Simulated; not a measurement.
Results of a calculation; reference values are marked as such.
Problem. No32+, 70 electrons, occupied as [Xe] 4f14 5d2. Code: a radial shooting solver on a logarithmic mesh with Libxc functionals. Model: scalar-relativistic Kohn-Sham, PBEsol, spin-polarised, spherical densities, finite nucleus; open shells are filled with parallel spins first (spin-orbit coupling, left out, can overturn this in heavy ions); Fermi nuclear charge, rms radius 5.9 fm (estimated from 0.836 A^(1/3) + 0.57 fm). Some entries of the table are withheld. Estimate them.

orbital  occ.  eigenvalue (hartree)  <r^2> (bohr^2)
1s up       1             -5544.462       0.0001928
1s down     1             -5544.461       0.0001928
2s up       1             -1109.298        0.002839
2s down     1             -1109.269        0.002838
2p up       3             -890.6129        0.002706
2p down     3             -890.5872        0.002706
3s up       1             -315.0767         0.01822
3s down     1             -315.0625         0.01822
3p up       3             -255.7002         0.02047
3p down     3             -255.6852         0.02046
3d up       5             -212.3172         0.01721
3d down     5             -212.2946         0.01721
4s up       1             -109.6986         0.08150
4s down     1             -109.6721         0.08149
4p up       3             -90.21804         0.09771
4p down     3             -90.19250         0.09767
4d up       5             -73.58743          0.1044
4d down     5             -73.55680          0.1043
4f up       7             -57.13976         0.09549
4f down     7             -57.10858         0.09535
5s up       1                   (1)             (2)
5s down     1                   (3)             (4)
5p up       3                   (5)          0.3639
5p down     3                   (6)          0.3634
5d up       2             -36.07736          0.4240
5d down     0             -35.92009          0.4239

Solution. 
(1) 5s up eigenvalue (hartree): -49.63430
(2) 5s up <r^2> (bohr^2): 0.2995
(3) 5s down eigenvalue (hartree): -49.50424
(4) 5s down <r^2> (bohr^2): 0.2987
(5) 5p up eigenvalue (hartree): -42.64264
(6) 5p down eigenvalue (hartree): -42.49163

Time and hardware: the run behind this took 0.3 s on one thread (processor not recorded).
